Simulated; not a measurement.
Reactions of BFH₆OSi₂, SMILES `OB(F)[SiH2][SiH3]`.

Computed with an electronic-structure code on PBE0-D4/def2-TZVP structures; ΔE is electronic, products minus reactants. CCSD(T)/CBS adds triple-zeta CCSD(T) − MP2 to the extrapolated MP2 energy (def2 sets, frozen cores). This one scheme is used for every species. Each species was taken in one conformer, which may not be the lowest.

Question: Order these by ΔE at CCSD(T)/CBS, lowest first. (Estimate.)
A. `OB(F)[SiH2][SiH3]` + H₂O → `O[SiH3]` + `OB(F)[SiH3]`
B. `OB(F)[SiH2][SiH3]` + `O[SiH2]O` → `O[SiH2]O[SiH2][SiH3]` + `OBF`
C. `OB(F)[SiH2][SiH3]` + `CBO` → `CBO[SiH2][SiH3]` + `OBF`
D. `OB(F)[SiH2][SiH3]` + `F[C]1=C[CH2][AlH]1` → `F[C]1=C([SiH3])[CH2][AlH]1` + `OB(F)[SiH3]`
E. `OB(F)[SiH2][SiH3]` + CH₃OH → `COB(O)F` + `[SiH3][SiH3]`

Answer: E (-1.49 eV), B (-1.19 eV), C (-0.94 eV), A (-0.75 eV), D (-0.01 eV).

Largest T1 diagnostic: 0.014, for `OB(F)[SiH2][SiH3]`.

Wall times of runs on species here: PBE0-D4/def2-TZVP vibrational analysis (11 runs), 0.8 s to 4.1 min each. They ran on 2 to 4 threads of Arm Neoverse V1 or Intel Xeon Platinum 8488C (where recorded). Some shared hosts; development build.
